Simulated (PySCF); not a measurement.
Radial density of Po²⁺ (polonium, charge +2)

UHF, [Xe] 4f14 5d10 6s2 6p2, high-spin 3P determinant. Calculation: PySCF 2.14, in aug-cc-pwCVDZ-PP with ECP60MDF (6s5p4d1f, 48 functions); scalar relativity through the core potential. This is the valence pseudo-density: the core potential removes the inner electrons and smooths the orbitals near the nucleus.

```json
{"r (bohr)": "0.00931", "4πr²ρ (e/bohr)": "2.207e-05", "4πr²(ρα − ρβ)": "0.0000"}
{"r (bohr)": "0.0157", "4πr²ρ (e/bohr)": "5.833e-05", "4πr²(ρα − ρβ)": "0.0000"}
{"r (bohr)": "0.0264", "4πr²ρ (e/bohr)": "0.0001371", "4πr²(ρα − ρβ)": "0.0000"}
{"r (bohr)": "0.0443", "4πr²ρ (e/bohr)": "0.0002452", "4πr²(ρα − ρβ)": "0.0000"}
{"r (bohr)": "0.0746", "4πr²ρ (e/bohr)": "0.0003606", "4πr²(ρα − ρβ)": "0.0000"}
{"r (bohr)": "0.125", "4πr²ρ (e/bohr)": "0.001700", "4πr²(ρα − ρβ)": "0.0000"}
{"r (bohr)": "0.211", "4πr²ρ (e/bohr)": "0.02165", "4πr²(ρα − ρβ)": "0.0003"}
{"r (bohr)": "0.355", "4πr²ρ (e/bohr)": "0.6002", "4πr²(ρα − ρβ)": "0.0090"}
{"r (bohr)": "0.597", "4πr²ρ (e/bohr)": "11.70", "4πr²(ρα − ρβ)": "0.1601"}
{"r (bohr)": "1.00", "4πr²ρ (e/bohr)": "20.95", "4πr²(ρα − ρβ)": "-0.0472"}
{"r (bohr)": "1.69", "4πr²ρ (e/bohr)": "5.951", "4πr²(ρα − ρβ)": "0.7662"}
{"r (bohr)": "2.84", "4πr²ρ (e/bohr)": "1.308", "4πr²(ρα − ρβ)": "0.7918"}
{"r (bohr)": "4.78", "4πr²ρ (e/bohr)": "0.06411", "4πr²(ρα − ρβ)": "0.0565"}
{"r (bohr)": "8.04", "4πr²ρ (e/bohr)": "2.746e-05", "4πr²(ρα − ρβ)": "0.0000"}
```

Energies and moments cover only the electrons outside the core potential. Spin-orbit coupling is strong in this species (close to jj coupling), so the high-spin LS determinant is a model state, not a physical level.

(1) Where is the radial spin density 4πr²(ρα − ρβ) most negative, and why is it negative at all?

Answers

(1) Around r = 1.00 bohr, down to -0.0472 e/bohr: exchange with the open shell polarises the paired shells in an unrestricted calculation.
